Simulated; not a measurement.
Reactions of `C[S][Mg][Br]`.

Gas-phase electronic energies from the program, PBE0-D4/def2-TZVP geometries. CCSD(T)/CBS is the MP2 limit (def2-TZVPP, def2-QZVPP) plus CCSD(T) − MP2 in def2-TZVPP, frozen cores. This one scheme is used for every species. Functionals use def2-TZVPP. Elements past krypton have def2 core potentials. For Br, Mg, Sn outer-core shells are correlated without core-valence functions, which leaves a few kJ/mol of doubt a bond. Scalar relativity is left out up to krypton. One conformer a species, not always the lowest.

| reaction | CCSD(T)/CBS(def2) (kJ/mol) |
| --- | --- |
| `C[S][Mg][Br]` + CH₃OH → `C[O][Mg][S]C` + HBr | 90 |
| `C[S][Mg][Br]` + NH₃ → `[NH2][Mg][Br]` + CH₃SH | 57 |
| `C[S][Mg][Br]` + `O[SiH3]` → `C[S][Mg][O][SiH3]` + HBr | 50 |
| `C[S][Mg][Br]` + HCl → `C[S][Mg][Cl]` + HBr | ? |
| `C[S][Mg][Br]` + H₂O → `C[S][Mg][OH]` + HBr | 92 |
| `C[S][Mg][Br]` + HCl → `[Cl][Mg][Br]` + CH₃SH | -83 |
| `C[S][Mg][Br]` + `C[S][SnH]([Cl])[Cl]` → `[MgH][Br]` + `C[S][Sn]([Cl])([Cl])[S]C` | ? |

Fill in the missing values. (Estimate.)

Computed: `C[S][Mg][Br]` + HCl → `C[S][Mg][Cl]` + HBr: +9.7 kJ/mol; `C[S][Mg][Br]` + `C[S][SnH]([Cl])[Cl]` → `[MgH][Br]` + `C[S][Sn]([Cl])([Cl])[S]C`: +44.7 kJ/mol.

Largest T1 diagnostic: 0.012, for `C[S][Sn]([Cl])([Cl])[S]C`.

Wall times of runs on species here: PBE0-D4/def2-TZVP vibrational analysis (16 runs), 0.8 s to 3.1 min each. They ran on 2 to 4 threads of various AMD EPYC, Arm Neoverse and Intel Xeon processors (where recorded), plus one NVIDIA H100 GPU for 2 of the runs. Some shared hosts and GPUs; development build.
